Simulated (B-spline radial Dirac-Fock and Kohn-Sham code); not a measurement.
# Compton profile of Am⁸⁷⁺

System: the Am⁸⁷⁺ ion, 1s2 2s2 2p4.

The run's input, task.json:

```json
{"items": [{
  "Z": 95,
  "q": 87,
  "cfg": [[1, 0, 2], [2, 0, 2], [2, 1, 4]],
  "A": 243,
  "rrms": 5.9048,
  "do": ["scatter"],
  "s": [0.0, 0.04, 0.05, 0.06, 0.07, 0.09, 0.11, 0.14, 0.17, 0.21, 0.26, 0.31, 0.39, 0.47, 0.58, 0.72, 0.88, 1.08, 1.33, 1.63, 2.0, 2.46, 3.02],
  "pz": [0, 0.1, 0.2, 0.3, 0.4, 0.5, 0.6, 0.8, 1.0, 1.2, 1.4, 1.6, 1.8, 2.0, 2.5, 3.0, 4.0, 5.0, 7.0, 10.0, 15.0, 20.0, 30.0, 40.0, 60.0, 100.0],
  "hv_scatter": [2000, 10000, 17479.3, 30000, 50000, 100000, 200000, 1000000]
}]}
```

Launch: `python xray_run.py task.json out`

Calculated with a radial B-spline solver, using the impulse approximation on Dirac-Fock orbitals of the configuration average with a finite nucleus. pz is in atomic units of momentum; subshell profiles are per electron, for a selection of subshells; open shells are spread over both j values by their weights.

| pz | J total | J 2s1/2 | J 2p1/2 | J 2p3/2 |
| --- | --- | --- | --- | --- |
| 0 | 0.1169 | 0.0247 | 0.0118 | 0.0142 |
| 1.4 | 0.1167 | 0.0245 | 0.0118 | 0.0142 |
| 1.6 | 0.1166 | 0.0245 | 0.0118 | 0.0142 |
| 1.8 | 0.1165 | 0.0245 | 0.0118 | 0.0142 |
| 2 | 0.1164 | 0.0244 | 0.0118 | 0.0142 |
| 2.5 | 0.1161 | 0.0243 | 0.0118 | 0.0142 |
| 3 | 0.1158 | 0.0241 | 0.0118 | 0.0142 |
| 4 | 0.1149 | 0.0237 | 0.0118 | 0.0142 |
| 5 | 0.1137 | 0.0231 | 0.0118 | 0.0141 |
| 7 | 0.1108 | 0.0218 | 0.0118 | 0.0141 |
| 10 | 0.1048 | 0.0192 | 0.0117 | 0.0139 |
| 15 | 0.09166 | 0.0141 | 0.0113 | 0.0132 |
| 20 | 0.07675 | 0.00931 | 0.0105 | 0.0118 |
| 30 | 0.04943 | 0.00318 | 0.00799 | 0.00789 |
| 40 | 0.03090 | 0.00106 | 0.00530 | 0.00447 |
| 60 | 0.01373 | 0.000616 | 0.00196 | 0.00119 |
| 100 | 0.004218 | 0.000372 | 0.000294 | 9.95e-05 |

J(0) = 0.1169. The 2s1/2 subshell gives the largest part, 42 %.

Mean momentum ⟨p⟩ by subshell (a.u.): 1s1/2 119, 2s1/2 43.3, 2p1/2 55.7, 2p3/2 44.2.
